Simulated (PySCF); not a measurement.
Ranking problems on computed properties.

Each SMILES stands for a single optimised conformer of the isolated species, non-relativistic unless stated. Electronic properties by PySCF.

Dipoles, sizes and rotational constants follow the conformer. The torsions of the flexible species, by atom-mapped SMILES:
- `[F:1][C:2]([F:3])([F:4])[C@H:5]1[O:6][CH2:7][C:8]12[CH2:9][O:10][CH2:11]2`: F1–C2–C5–O6 65°
- `[CH3:1][C@@H:2]([C:3]([F:4])([F:5])[F:6])[C@:7]([CH3:8])([F:9])[C:10](=[O:11])[Cl:12]`: C1–C2–C3–F4 171°, C1–C2–C7–C8 52°, C2–C7–C10–O11 -45°
- `[CH3:1][C:2]([CH3:3])([CH3:4])[c:5]1[cH:6][c:7]([F:8])[p:9][cH:10][n:11]1`: C1–C2–C5–C6 180°
- `[CH3:1][O:2][CH2:3][P:4]([CH3:5])[c:6]1[cH:7][cH:8][o:9][cH:10]1`: C1–O2–C3–P4 -177°, O2–C3–P4–C5 -53°, C3–P4–C6–C7 -105°
- `[CH3:1][c:2]1[cH:3][cH:4][cH:5][c:6]([C:7]([F:8])([F:9])[F:10])[o+:11]1`: C5–C6–C7–F8 -54°
- `[CH3:1][CH2:2][P@:3](=[O:4])([CH2:5][OH:6])[CH:7]([CH3:8])[CH3:9]`: C1–C2–P3–O4 -174°, C2–P3–C5–O6 67°, C2–P3–C7–C8 -62°, H–O6–C5–P3 48°
- `[CH3:1][CH2:2][CH2:3][P:4]([CH3:5])([CH3:6])=[S:7]`: C1–C2–C3–P4 173°, C2–C3–P4–C5 72°
- `[CH3:1][CH2:2][C:3]1=[CH:4][CH2:5][C:6]=[CH:7][CH2:8]1`: C1–C2–C3–C4 -106°
- `[F:1][C:2]([F:3])([F:4])[c:5]1[o:6][cH:7][c:8]([SiH3:9])[p:10]1`: F1–C2–C5–O6 179°
- `[CH3:1][CH2:2][O:3][CH2:4][C:5](=[O:6])[N:7]([CH3:8])[CH3:9]`: C1–C2–O3–C4 -179°, C2–O3–C4–C5 65°, O3–C4–C5–O6 -125°, C4–C5–N7–C8 3°
- `[CH3:1][CH2:2][C@@H:3]([CH3:4])[P@:5](=[O:6])([OH:7])[CH2:8][CH3:9]`: C1–C2–C3–C4 -60°, C2–C3–P5–O6 -79°, C3–P5–C8–C9 56°, H–O7–P5–C3 128°

The conformers of `C#C[P@@](=O)(O)C1CCCC1` and `C[C@@H]1CCC[C@@H]1OC(F)(F)F` aren't listed.

Question: Rank by HOMO energy, lowest first (PBE0/pcSseg-1 at GFN2-xTB geometries).
A. `C(F)(F)([C@H](C)[C@](C)(F)C(Cl)=O)F`
B. `FC([C@@H]1C2(CO1)COC2)(F)F`
C. `p1cnc(cc1F)C(C)(C)C`
D. `c1cocc1P(C)COC`

Answer: A (-8.74 eV), B (-7.62 eV), C (-7.27 eV), D (-6.21 eV).

Q: Give the two extremes of that set in hartree.

A: `C[C@@H](C(F)(F)F)[C@](C)(F)C(=O)Cl`: -0.321 Eh; `COCP(C)c1ccoc1`: -0.228 Eh.

Question: Rank by smallest rotational constant, lowest first (GFN2-xTB).
A. `COCP(C)c1ccoc1`
B. `CCCP(C)(C)=S`
C. `CC[P@](=O)(CO)C(C)C`
D. `Cc1cccc(C(F)(F)F)[o+]1`
E. `CC(C)(C)c1cc(F)pcn1`
F. `FC(c1pc([SiH3])co1)(F)F`
G. `CCC1=CC[C]=CC1` [radical]

Answer: F (0.467 GHz), E (0.526 GHz), D (0.640 GHz), A (0.710 GHz), C (0.887 GHz), B (0.962 GHz), G (1.196 GHz).

Question: Rank by dipole moment, lowest first (PBE0/pcSseg-1 at GFN2-xTB geometries).
A. `CN(C)C(=O)COCC`
B. `CCCP(C)(C)=S`
C. `FC(F)(F)C1=PC([SiH3])=CO1`
D. `CC(C)(C)c1cc(F)pcn1`

Answer: D (1.84 D), A (2.86 D), C (3.33 D), B (4.70 D).

Question: Rank by HOMO–LUMO gap, highest first (PBE0/pcSseg-1 at GFN2-xTB geometries).
A. `C#C[P@@](=O)(O)C1CCCC1`
B. `C[C@@H]1CCC[C@@H]1OC(F)(F)F`
C. `n1c(cc(pc1)F)C(C)(C)C`
D. `FC(F)(F)c1occ([SiH3])p1`
E. `CC[C@@H](C)[P@](=O)(O)CC`

Answer: B (9.99 eV), E (8.55 eV), A (7.67 eV), D (5.84 eV), C (5.37 eV).

Q: Give the two extremes of that set in kcal/mol.

A: `CC(C)(C)c1cc(F)pcn1`: 124 kcal/mol; `C[C@@H]1CCC[C@@H]1OC(F)(F)F`: 230 kcal/mol.

Cost: 13 timed runs behind this (inputs of 14 to 24 atoms) took 37 s to 3.9 min of wall time each (median 88 s), on one thread of various Arm Neoverse and Intel Xeon processors (where recorded). Some hosts were shared, so the times are rough.
